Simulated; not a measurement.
A nudged elastic band was laid between two geometries of CH2BOSi (6 atoms, charge -1, multiplicity 1).

Theory: RKS BLYP-D4/def2-SVP.

```yaml
movable_images: 9
climbing_image: yes
spring: 5.0 eV/Å²
optimiser: quadratic models (default)
start_path: through a guess of the saddle point
force_threshold: 0.05 eV/Å
iteration_limit: 58
end_points: relaxed
```

Initial state:

```xyz
6
Properties=species:S:1:pos:R:3
O -1.128 -2.456 0.101
Si -0.608 -0.967 0.018
C 0.841 0.081 0.106
B -0.377 0.930 -0.148
H 1.924 0.298 0.231
H -0.652 2.114 -0.308
```

Final state:

```xyz
6
Properties=species:S:1:pos:R:3
O -1.131 -1.963 0.050
Si -0.720 -0.446 -0.052
C 0.875 0.349 0.083
B 1.049 1.803 -0.044
H 1.758 -0.295 0.270
H -1.832 0.553 -0.307
```

(1) What changes between the two ends?

(2) What energy profile does the band end with?

(3) What is the geometry of the highest image?

(4) What are the harmonic wavenumbers there?

## Answers

(1) Bonds broken: Si2–B4, B4–H6. Bonds formed: Si2–H6.

(2) It converged. The highest image is number 5 of 0 to 10, 44.1 kcal/mol above the first end and 17.5 kcal/mol above the last; the last end lies 26.6 kcal/mol above the first. A vibrational analysis at the climbing image gives one clearly imaginary mode, 647i cm⁻¹: a first-order saddle point. The orbitals stay closed-shell, which can raise the energy where a bond breaks towards radicals; this wasn't checked here. Limits of this set-up: an anion without diffuse functions, the dipole of an ion depends on the origin.

```csv
image,path coordinate (Å),energy (kcal/mol),Si2–B4 (Å),B4–H6 (Å),Si2–H6 (Å)
0,0.00,0.0,1.92,1.23,3.10
1,0.31,3.1,1.89,1.21,2.96
2,0.62,13.6,1.90,1.19,2.73
3,0.93,30.3,2.00,1.18,2.47
4,1.24,41.2,2.14,1.22,2.22
5,1.55,44.1,2.22,1.32,1.94
6,1.88,42.2,2.30,1.57,1.67
7,2.20,37.2,2.44,2.00,1.55
8,2.52,31.4,2.57,2.41,1.51
9,2.84,27.8,2.71,2.79,1.51
10,3.16,26.6,2.86,3.15,1.52
```

(3) 
```xyz
6
Properties=species:S:1:pos:R:3:forces:R:3
O -1.329 -2.091 0.035 0.00 0.01 0.00
Si -0.597 -0.686 -0.010 0.04 0.01 0.00
C 0.933 0.139 0.113 -0.01 -0.01 0.00
B 0.125 1.413 -0.129 0.01 -0.04 0.00
H 2.022 0.077 0.267 0.00 0.01 0.00
H -1.155 1.148 -0.277 -0.03 0.02 0.00
```

(4) 647i, 195, 223, 466, 549, 771, 854, 942, 1089, 1143, 1925, 3052 cm⁻¹.

Run time: 99 s on 1 thread of Arm Neoverse V2, with other jobs on the host, peak memory 0.12 GiB.
